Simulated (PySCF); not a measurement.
The aim was a calculation of dimethoxyethane (C4H10O2), singlet, geometry from GFN2-xTB with CCSD/STO-3G (PySCF).

Here is a job for PySCF.
```python
from pyscf import gto, scf, cc

mol = gto.M(
    atom='''
C     2.72391810    0.61849359   -0.04828470
O     1.46799295    0.22528122    0.43744296
C     0,73171646   -0.53298279   -0.49139705
C    -0.66329302   -0.78508739    0.06805032
O    -1.49517989    0.29843247   -0.26923304
C    -2.76725385    0.21630168    0.31640991
H     3.34489932   -0.25195343   -0.29834656
H     3.20104761    1.18758433    0.74676361
H     2.62728334    1.24803258   -0.94164979
H     1.24064897   -1.49173030   -0.68129414
H     0.63663919    0.00913888   -1.44304535
H    -1.07400645   -1.71837604   -0.34974959
H    -0.59087972   -0.89062330    1.15992421
H    -3.29594577   -0.69105971   -0.00453680
H    -2.70325538    0.21544940    1.41170086
H    -3.31946172    1.09347742   -0.01411672
''',
    basis='sto-3g',
    verbose=3,
)

mf = scf.RHF(mol)
mf.kernel()

mycc = cc.CCSD(mf)
mycc.kernel()
print('E(CCSD) = %.10f' % mycc.e_tot)
mf.analyze()
```

The log (banner, timings and long lists left out):

```
MO #7   energy= -1.33444246422604  occ= 2
MO #8   energy= -1.1481849264303   occ= 2
MO #9   energy= -0.927929353792129 occ= 2
MO #10  energy= -0.838516492870976 occ= 2
MO #11  energy= -0.800292228447833 occ= 2
MO #12  energy= -0.63804745459359  occ= 2
MO #13  energy= -0.604125713984257 occ= 2
MO #14  energy= -0.597606141672665 occ= 2
MO #15  energy= -0.575722769405249 occ= 2
MO #16  energy= -0.54434485469658  occ= 2
MO #17  energy= -0.530516907286659 occ= 2
MO #18  energy= -0.516718642208125 occ= 2
MO #19  energy= -0.434473362089559 occ= 2
MO #20  energy= -0.397706111718702 occ= 2
MO #21  energy= -0.359895738749771 occ= 2
MO #22  energy= -0.32869131312672  occ= 2
MO #23  energy= -0.228031634971019 occ= 2
MO #24  energy= -0.219221116242747 occ= 2
MO #25  energy= -0.151139319404705 occ= 2
MO #26  energy= 0.128297908733398  occ= 0
MO #27  energy= 0.157846002117539  occ= 0
MO #28  energy= 0.272268397114435  occ= 0
MO #29  energy= 0.272268397114437  occ= 0
MO #30  energy= 0.549379990151193  occ= 0
MO #31  energy= 0.649366680917257  occ= 0
MO #32  energy= 0.663749081216417  occ= 0
MO #33  energy= 0.672506584082222  occ= 0
 ** Mulliken atomic charges  **
charge of    0C =     -0.04489
charge of    1O =     -0.27561
charge of    2C =      0.00000
charge of    3C =      0.15549
charge of    4O =     -0.16769
charge of    5C =     -0.00031
charge of    6H =      0.01871
charge of    7H =      0.01088
charge of    8H =      0.00530
charge of    9H =      0.00705
charge of   10H =      0.09376
charge of   11H =      0.03173
charge of   12H =      0.05417
charge of   13H =      0.02852
charge of   14H =      0.03198
charge of   15H =      0.05091
Dipole moment(X, Y, Z, Debye): -2.45555, -1.87582, -0.45892
```

Task: What went wrong, and how is it mended?

Result: A coordinate of atom 3 has a decimal comma. The run doesn't converge: `CCSD not converged`. Mend: use a decimal point.
```diff
-C     0,73171646   -0.53298279   -0.49139705
+C     0.73171646   -0.53298279   -0.49139705
```
The mended run converges to -303.48332 Eh.
